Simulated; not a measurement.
Trial structure: C2H7ClSi (intended: SMILES C[C@@H]([SiH3])Cl), positions of C1 and Cl4 exchanged.

```xyz
11

C     -0.8573     0.9059    -1.8425
C     -0.4051     0.5438    -0.1579
Si     1.4418     0.2411    -0.0717
Cl    -1.1767    -0.6732     0.3401
H     -0.9095    -0.8916     1.3962
H     -0.9492    -1.5635    -0.2849
H     -2.2677    -0.4718     0.2909
H     -0.6512     1.4218     0.4755
H      1.8279    -0.0363     1.3197
H      1.7910    -0.9107    -0.9165
H      2.1561     1.4344    -0.5489
```
Charge 0, spin multiplicity 1.

Method: PBE0/def2-TZVP, restricted.

After 43 energy evaluations the energy has fallen by 582.8 kcal/mol and it ends as separated C2H6Si + ClH (closest contact Cl4···H6 3.6 Å), SMILES C=C[SiH3].Cl. Against the start: No longer counted as bonds: C2–Cl4 (1.52 → 3.99 Å), Cl4–H6 (1.11 → 3.60 Å), Cl4–H7 (1.11 → 4.32 Å). Newly counted as bonds: C1–H6 (2.92 → 1.09 Å), C1–H7 (2.90 → 1.09 Å). The end point (C1): minimum of the loosely bound pieces.

Final geometry:
```xyz
11

C     -1.2138     0.2606    -1.0874
C     -0.2680     1.0350    -0.5622
Si     1.4540     0.4368    -0.1900
Cl    -1.1485    -1.7694     2.1314
H     -0.8585    -2.7093     2.9493
H     -1.0303    -0.7831    -1.3271
H     -2.2130     0.6312    -1.2997
H     -0.5189     2.0722    -0.3433
H      1.7716     0.5923     1.2552
H      1.5686    -0.9951    -0.5721
H      2.4571     1.2287    -0.9543
```

Another start of this set ends 21.0 kcal/mol lower at this level (the intended structure, SMILES C[C@@H]([SiH3])Cl; C1). Distances between the pieces and their soft modes are only loosely converged. Bonds are judged by distance (1.2 times the sum of covalent radii, 1.32 for bridging hydrogen, 1.5 where pieces are held stiffly; atoms across a flat four-ring of two O, N, S or halogen bridges, and doubly bridged s-block atoms, are not joined).
